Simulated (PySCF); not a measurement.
Finite-field polarisability of Te⁺ (tellurium, charge +1)

[Kr] 4d10 5s2 5p3, high-spin 4S determinant. Computed with PySCF 2.14 in def2-TZVPPD with the def2 core potential (28 electrons) (7s6p4d2f, 59 functions), with scalar relativity through the core potential. Frozen: 4s2 4p6 4d10. Energy changes in a uniform field (μhartree):

```json
{"axis": "x", "F (au)": "0.003", "HF": "-100.264", "MP2": "-98.584", "CCSD": "-98.468", "CCSD(T)": "-98.367"}
{"axis": "x", "F (au)": "0.006", "HF": "-401.141", "MP2": "-394.423", "CCSD": "-393.959", "CCSD(T)": "-393.557"}
```

Derive α along x at CCSD(T) from the two fields.

With ΔE = −αF²/2 − γF⁴/24, α = −(16 ΔE(F) − ΔE(2F))/(6F²) = 21.86 bohr³.

And the mean polarisability at each level?

HF 22.28, MP2 21.91, CCSD 21.88, CCSD(T) 21.86 bohr³.
